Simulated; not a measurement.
The input:
Input:
```yaml
crystal:
  periodic: [false, false, false]
  atoms:
    - {symbol: F, position_ang: [-1.42154176, -1.23245128, -0.09967212]}
    - {symbol: B, position_ang: [-0.80422778, -0.04353446, -0.04293697]}
    - {symbol: F, position_ang: [-1.54844616, 1.07167991, -0.05889277]}
    - {symbol: B, position_ang: [0.80422778, 0.04353446, 0.04293697]}
    - {symbol: F, position_ang: [1.54844616, -1.07167991, 0.05889277]}
    - {symbol: F, position_ang: [1.42154176, 1.23245128, 0.09967212]}
basis:
  gaussian:
    orbitals: 6-31G*
hamiltonian:
  xc: {name: wB97X-V}
magnetization: {spin_polarized: true, initial_magnetization: 2}
accuracy: high
```

### Question
Give the <S^2> at the level the program with WB97X-V/6-31G*.

### Answer
2.003

### Question
What total energy does WB97X-V/6-31G* give?

### Answer
-448.9469 Eh

### Question
Estimate the number of basis functions that WB97X-V/6-31G* returns for this input.

### Answer
90
